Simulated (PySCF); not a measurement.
C3H8Cd (SMILES C[CH2][Cd][CH3]), singlet, geometry from GFN2-xTB (which bends the C–Cd–C unit strongly, while real dialkylcadmium molecules are close to linear at Cd, so the results hold for this distorted shape) (core potentials on Cd).

The PySCF input:
```python
from pyscf import gto, scf, dft

mol = gto.M(
    atom='''
Cd   -0.17359641   -0.08575968    0.49153555
C    -0.75423196    2.05571528    0.64280778
H    -1.21236562    2.37435546    1.57540863
H    -1.45222337    2.26316589   -0.17253619
H     0.14761981    2.65184582    0.48072794
C     0.75920137   -1.39368444   -1.05338758
C     0.97894235   -0.42835104   -2.21994859
H     0.11660439   -2.21689863   -1.37858085
H     1.71959824   -1.81793628   -0.74657663
H     1.64044693    0.39635716   -1.92908261
H     0.02810859   -0.00508558   -2.56500271
H     1.44136833   -0.93141805   -3.07489383
''',
    basis='def2-sv(p)',
    ecp={'Cd': 'def2-sv(p)'},
    verbose=4,
    max_memory=1800,
)

mf = dft.RKS(mol)
mf.xc = 'pbe'
mf = mf.density_fit(auxbasis='def2-universal-jkfit')
mf.kernel()
```

Question: What does this run give for the HOMO energy, nuclear repulsion energy, total energy, number of basis functions, Mulliken (on the basis functions themselves) charges in atom order, HOMO-LUMO gap?

Answer: 
HOMO energy: -5.07 eV
nuclear repulsion energy: 171.6879 Eh
total energy: -286.5317 Eh
number of basis functions: 82
Mulliken (on the basis functions themselves) charges in atom order: Cd1 0.43, C2 -0.63, H3 0.13, H4 0.13, H5 0.13, C6 -0.46, C7 -0.32, H8 0.12, H9 0.12, H10 0.12, H11 0.12, H12 0.11
HOMO-LUMO gap: 3.24 eV
